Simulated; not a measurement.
Md V, 97 electrons, occupied as [Rn] 5f11 (the NIST ground configuration).

All-electron calculation, scalar-relativistic Kohn-Sham, SCAN, spin-polarised, spherical densities, finite nucleus; open shells are filled with parallel spins first (spin-orbit coupling, left out, can overturn this in heavy ions); meta-GGA in the generalised Kohn-Sham scheme; Fermi nuclear charge, rms radius 5.89 fm (estimated from 0.836 A^(1/3) + 0.57 fm). Program: a radial shooting solver on a logarithmic mesh with Libxc functionals.

Energy parts (hartree):
| part | energy |
|---|---|
| total | -35610.3502 |
| kinetic | 43758.1623 |
| electron-nucleus | -91713.6252 |
| Hartree | 12905.6925 |
| exchange-correlation | -560.5797 |

Orbitals (lengths in bohr, moments of r in powers of bohr; r(max) is where P^2 peaks):
orbital  occ.  eigenvalue (hartree)      <r>    r(max)      <r^2>
1s down     1             -5380.383  0.01181  0.006773  0.0001987
1s up       1             -5380.383  0.01181  0.006773  0.0001987
2s up       1             -1046.928  0.04948   0.04151   0.002928
2s down     1             -1046.927  0.04948   0.04151   0.002928
2p up       3             -837.7000  0.04750   0.03659   0.002774
2p down     3             -837.6987  0.04750   0.03659   0.002774
3s up       1             -273.9440   0.1280    0.1183    0.01880
3s down     1             -273.9289   0.1280    0.1183    0.01880
3p up       3             -216.9064   0.1346    0.1235    0.02104
3p down     3             -216.8886   0.1345    0.1235    0.02104
3d up       5             -174.2798   0.1232    0.1017    0.01772
3d down     5             -174.2633   0.1232    0.1017    0.01772
4s up       1             -75.06342   0.2746    0.2626    0.08509
4s down     1             -75.05092   0.2747    0.2626    0.08510
4p up       3             -56.45981   0.2999    0.2851     0.1021
4p down     3             -56.44918   0.2999    0.2851     0.1021
4d up       5             -40.13887   0.3101    0.2876     0.1105
4d down     5             -40.12568   0.3100    0.2877     0.1105
4f up       7             -23.79469   0.2996    0.2460     0.1041
4f down     7             -23.77317   0.2995    0.2461     0.1041
5s up       1             -18.74197   0.5569    0.5335     0.3464
5s down     1             -18.67196   0.5561    0.5331     0.3455
5p up       3             -12.78199   0.6307    0.5988     0.4459
5p down     3             -12.69393   0.6302    0.5979     0.4454
5d up       5              -7.14056   0.7242    0.6647     0.5947
5d down     5              -7.04844   0.7249    0.6635     0.5963
6s up       1              -3.96877    1.206     1.110      1.622
6s down     1              -3.93640    1.209     1.110      1.629
6p up       3              -2.54600    1.487     1.336      2.468
6p down     3              -2.51645    1.490     1.341      2.482
5f up       7              -1.97927   0.9926    0.7925      1.173
5f down     4              -1.90201    1.002    0.7967      1.200

The highest occupied level is 5f down at -51.756 eV. For comparison, the ionisation energy in NIST's Atomic Spectra Database is 54 eV (theoretical). In exact Kohn-Sham theory the highest level is minus the ionisation energy, but local and semilocal functionals leave it too shallow, through self-interaction and a potential that decays too fast; potentials with the right tail come closer. Spin moment in Bohr magnetons: 3. The electron density at the nucleus is 1.495e+07 e/bohr^3 (large components only). The density falls to 0.001 e/bohr^3 at r = 3.12 bohr.

The run behind this took 0.29 s (wall time) on one thread (processor not recorded).
